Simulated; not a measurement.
```yaml
crystal:
  periodic: [false, false, false]
  atoms:
    - {symbol: C, position_ang: [-6.878281, -2.606193, -0.737775]}
    - {symbol: C, position_ang: [-3.606332, -3.152220, -0.236804]}
    - {symbol: C, position_ang: [-3.116504, -4.366495, 2.890988]}
    - {symbol: C, position_ang: [-2.282889, -5.102316, -2.513988]}
    - {symbol: O, position_ang: [-2.340411, -0.165906, -0.282278]}
    - {symbol: C, position_ang: [0.388292, 0.151260, -0.089678]}
    - {symbol: O, position_ang: [2.288118, -1.595276, 0.450742]}
    - {symbol: O, position_ang: [1.074456, 3.180301, -0.201611]}
    - {symbol: C, position_ang: [3.689372, 4.187484, 0.076475]}
    - {symbol: C, position_ang: [4.130685, 7.283779, -0.139733]}
    - {symbol: C, position_ang: [7.197914, 7.825378, 0.145895]}
    - {symbol: C, position_ang: [8.986151, 5.823664, 0.716441]}
    - {symbol: Se, position_ang: [7.152419, 2.018359, 0.749072]}
    - {symbol: H, position_ang: [-7.239898, -1.463097, -2.810597]}
    - {symbol: H, position_ang: [-8.105288, -4.710065, -0.638116]}
    - {symbol: H, position_ang: [-7.752413, -1.197670, 0.983418]}
    - {symbol: H, position_ang: [-0.802159, -4.921975, 3.201881]}
    - {symbol: H, position_ang: [-4.315494, -6.558215, 2.986104]}
    - {symbol: H, position_ang: [-3.990309, -2.914185, 4.546551]}
    - {symbol: H, position_ang: [-2.572954, -4.147862, -4.749138]}
    - {symbol: H, position_ang: [-0.143739, -5.426484, -2.337804]}
    - {symbol: H, position_ang: [-3.545460, -7.054412, -2.657031]}
    - {symbol: H, position_ang: [2.379906, 8.639679, -0.586188]}
    - {symbol: H, position_ang: [7.929279, 10.208567, 0.174652]}
    - {symbol: H, position_ang: [11.416853, 5.740738, 1.096289]}
basis:
  gaussian: {orbitals: "6-31G*"}
hamiltonian: {xc: {name: RPBE}}
output: {forces: true}
```

```sh
$ dft run in.yaml --threads 11 --pin off --events-out ev --progress --plain --max-ram 110592MiB --backend cpu
```

Shortened log:

```
Functional definition: RPBE
2780 factors; their error is unknown
mean field evaluation 1: about -80737.6095 eV, gradient 1.8e2 eV
mean field evaluation 2: about -78141.0131 eV, gradient 4.7e2 eV
mean field evaluation 4: about -78793.7528 eV, gradient 3.6e2 eV
mean field evaluation 8: about -80886.1325 eV, gradient 5.4e1 eV
mean field evaluation 16: about -80895.2271 eV, gradient 1.5e0 eV
mean field evaluation 32: about -80895.2282 eV, gradient 4.0e0 eV
mean field evaluation 96: about -80895.2686 eV, gradient 1.0e-1 eV
mean field evaluation 160: about -80895.2680 eV, gradient 5.5e-1 eV
mean field evaluation 192: about -80895.2570 eV, gradient 2.0e-1 eV
mean field evaluation 256: about -80895.2157 eV, gradient 3.2e-1 eV
mean field evaluation 288: about -80895.2680 eV, gradient 2.6e-1 eV
mean field evaluation 352: about -80895.2169 eV, gradient 5.8e-1 eV
mean field evaluation 448: about -80895.2746 eV, gradient 3.6e-1 eV
mean field evaluation 480: about -80895.2715 eV, gradient 1.6e-1 eV
mean field evaluation 576: about -80895.2508 eV, gradient 9.3e-1 eV
mean field evaluation 608: about -80895.2675 eV, gradient 7.3e-2 eV
mean field evaluation 640: about -80895.2749 eV, gradient 7.3e-4 eV
mean field -80895.27727801 eV, -2972.8466071784 hartree, gradient 2.3e-6 eV, S^2 0.000000; 20 other end points of the search recorded, 0 dependent functions left out
reference -80895.27740555 eV, -2972.8466118657 hartree; 62, 62 occupied and 177, 177 virtual orbitals, 2780 factors
Total energy: -80895.27740555 eV, -2972.8466118657 hartree
Atom 0 at    -6.878281    -2.606193    -0.737775 Å, force    -1.280541     0.441058    -0.062795 eV/Å
Atom 1 at    -3.606332    -3.152220    -0.236804 Å, force     0.119217     0.233649    -0.038359 eV/Å
Atom 2 at    -3.116504    -4.366495     2.890988 Å, force     0.207517    -0.556561     1.070036 eV/Å
Atom 3 at    -2.282889    -5.102316    -2.513988 Å, force     0.745982    -0.846987    -1.219230 eV/Å
Atom 4 at    -2.340411    -0.165906    -0.282278 Å, force     1.271643    -0.687150     0.150657 eV/Å
Atom 5 at     0.388292     0.151260    -0.089678 Å, force     0.272825    -1.049790     0.287602 eV/Å
Atom 6 at     2.288118    -1.595276     0.450742 Å, force    -1.775664     1.508678    -0.464387 eV/Å
Atom 7 at     1.074456     3.180301    -0.201611 Å, force     1.796230     0.215172     0.231044 eV/Å
Atom 8 at     3.689372     4.187484     0.076475 Å, force    -1.548019    -0.092030    -0.219640 eV/Å
Atom 9 at     4.130685     7.283779    -0.139733 Å, force    -1.220043     0.541916    -0.278610 eV/Å
Atom 10 at     7.197914     7.825378     0.145895 Å, force     0.828085     0.610883     0.172073 eV/Å
Atom 11 at     8.986151     5.823664     0.716441 Å, force     0.555835     0.593579     0.052831 eV/Å
Atom 12 at     7.152419     2.018359     0.749072 Å, force    -0.123677     0.513318    -0.065178 eV/Å
Atom 13 at    -7.239898    -1.463097    -2.810597 Å, force     0.285846    -0.932017     1.638837 eV/Å
Atom 14 at    -8.105288    -4.710065    -0.638116 Å, force     0.911311     1.543544    -0.095092 eV/Å
Atom 15 at    -7.752413    -1.197670     0.983418 Å, force     0.721841    -1.143489    -1.389896 eV/Å
Atom 16 at    -0.802159    -4.921975     3.201881 Å, force    -1.821146     0.491715    -0.215855 eV/Å
Atom 17 at    -4.315494    -6.558215     2.986104 Å, force     0.780880     1.488595    -0.064618 eV/Å
Atom 18 at    -3.990309    -2.914185     4.546551 Å, force     0.755129    -1.199364    -1.352533 eV/Å
Atom 19 at    -2.572954    -4.147862    -4.749138 Å, force     0.212073    -0.644070     1.662259 eV/Å
Atom 20 at    -0.143739    -5.426484    -2.337804 Å, force    -2.408638     0.301220    -0.140083 eV/Å
Atom 21 at    -3.545460    -7.054412    -2.657031 Å, force     1.152392     1.649453     0.203136 eV/Å
Atom 22 at     2.379906     8.639679    -0.586188 Å, force     1.863604    -1.381479     0.453203 eV/Å
Atom 23 at     7.929279    10.208567     0.174652 Å, force    -0.510415    -1.775999     0.009212 eV/Å
Atom 24 at    11.416853     5.740738     1.096289 Å, force    -1.792265     0.176158    -0.324615 eV/Å
Dipole moment:     0.435671     0.611769     0.028006 e Å
```

Task: Something in this input is off. What?

Result: The geometry is stretched to more than twice its size. Self-consistency was reached. The result belongs to that input, not to the molecule as meant.
